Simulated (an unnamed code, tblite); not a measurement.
Cost and result up the ladder for Cu(PH3)(SMe) (CH₆CuPS) (10 atoms). The state is a singlet with charge 0. Geometry: PBE0-D4/def2-SVP.

Cartesian coordinates in Å:
```
Cu -0.3651 -0.0432 0.7150
P -1.9698 -1.5105 0.4348
H -2.9704 -1.2933 -0.5493
H -2.8333 -1.7934 1.5251
H -1.6558 -2.8513 0.0879
S 1.1879 1.4014 1.0667
C 2.0072 1.4943 -0.5648
H 2.4342 0.5291 -0.8766
H 2.8353 2.2146 -0.4839
H 1.3299 1.8523 -1.3550
```

The unnamed code on 4 threads of Arm Neoverse V2 on a shared host; xTB runs through tblite. Times are rough, summed over both states, and most runs start from the orbitals of an earlier one. PBE0-D4/def2-TZVP serves as the yardstick here, not as an exact answer. The other state is a doublet.

The xTB rows come from tblite.

Raw xTB energies of ions are shifted by several eV.

```
                         level  functions  wall time  vertical IE (eV)  difference from PBE0-D4/def2-TZVP (eV)
                      GFN2-xTB         37          -             11.88                                    4.61
                      GFN1-xTB         43          -             12.92                                    5.66
PBE-D4/def2-TZVP (with forces)        186      5.1 s              7.29                                    0.02
             PBE0-D4/def2-TZVP        186      8.1 s              7.27                                    0.00
           r2SCAN-D4/def2-TZVP        186       11 s              7.25                                   -0.01
```
